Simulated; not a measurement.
All-electron atom: neutral roentgenium in [Rn] 5f14 6d10 7s1 (a chosen configuration; the ground configuration is not known).

All-electron calculation, scalar-relativistic Kohn-Sham, LDA (Slater exchange, Perdew-Wang correlation), spin-polarised, spherical densities, finite nucleus; open shells are filled with parallel spins first (spin-orbit coupling, left out, can overturn this in heavy ions); Fermi nuclear charge, rms radius 6.05 fm (estimated from 0.836 A^(1/3) + 0.57 fm); hard spherical wall at 4 bohr. Program: a radial shooting solver on a logarithmic mesh with Libxc functionals.

Energy parts (eV):
| part | energy |
|---|---|
| total | -1245170.59 |
| kinetic | 1634041.64 |
| electron-nucleus | -3307673.24 |
| Hartree | 446149.56 |
| exchange-correlation | -17688.55 |

Orbitals (lengths in bohr, moments of r in powers of bohr; <r^-3> diverges for s and p1/2):
orbital  occ.  eigenvalue (eV)  <r^-3>
1s up       1        -187339.2       -
1s down     1        -187339.1       -
2s up       1        -37953.67       -
2s down     1        -37953.66       -
2p up       3        -28720.78  111100
2p down     3        -28720.77  111100
3s up       1        -10134.20       -
3s down     1        -10134.19       -
3p up       3        -7667.756   29110
3p down     3        -7667.746   29110
3d up       5        -6137.184    2591
3d down     5        -6137.175    2591
4s up       1        -2867.087       -
4s down     1        -2867.073       -
4p up       3        -2068.611    8412
4p down     3        -2068.596    8412
4d up       5        -1486.507   705.2
4d down     5        -1486.491   705.2
4f up       7        -941.4013   165.4
4f down     7        -941.3858   165.4
5s up       1        -726.8338       -
5s down     1        -726.8111       -
5p up       3        -461.0808    2395
5p down     3        -461.0530    2395
5d up       5        -250.1536   176.1
5d down     5        -250.1177   176.1
6s up       1        -120.4525       -
6s down     1        -120.3930       -
5f up       7         -57.2853   29.28
5f down     7         -57.2379   29.29
6p up       3         -50.9408   454.6
6p down     3         -50.8090   456.1
7s up       1          -3.0536       -
7s down     0          -2.4477       -
6d up       5          -1.6598   17.47
6d down     5          -1.2593   17.76
7p up       0          11.3904   98.48
7p down     0          11.9949   97.76
6f up       0          26.7096   1.325
6f down     0          27.3251   1.332
7d up       0          31.8232   14.51
7d down     0          32.2649   14.37

The highest occupied level is 6d down at -1.259 eV. The configuration is held as typed, so some empty levels lie below it. The spin density at the nucleus is 1896 e/bohr^3 (1s 6, 2s 2, 3s 0, 4s -0, 5s -0, 6s -3, 7s 1892).

The run behind this took 0.47 s of wall time on one thread (processor not recorded).
